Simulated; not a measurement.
H3NSi, SMILES `[N][SiH3]` (charge 0, multiplicity 3).

Cartesian coordinates (Å):
```xyz
5

N      1.6963     0.0468     0.2580
Si    -0.0713    -0.0020    -0.0108
H     -0.4979     1.2870    -0.6067
H     -0.3817    -1.1204    -0.9334
H     -0.7454    -0.2115     1.2930
```
Charge 0, spin multiplicity 3.

Frozen-core energies in 6-31g from the program at a geometry from B3LYP-D3(BJ)/def2-TZVP; the HF reference has <S^2> = 2.02 and the T1 diagnostic is 0.015.

| level | energy (Ha) | difference from CCSDTQ (mHa) |
|---|---|---|
| HF | -344.97209 | 139.14 |
| MP2 | -345.07898 | 32.25 |
| CCSD | -345.10844 | 2.79 |
| CCSD(T) | -345.11044 | 0.79 |
| CCSDT | -345.11104 | 0.19 |
| CCSDT(Q) | -345.11121 | 0.02 |
| CCSDTQ | -345.11123 | 0.00 |
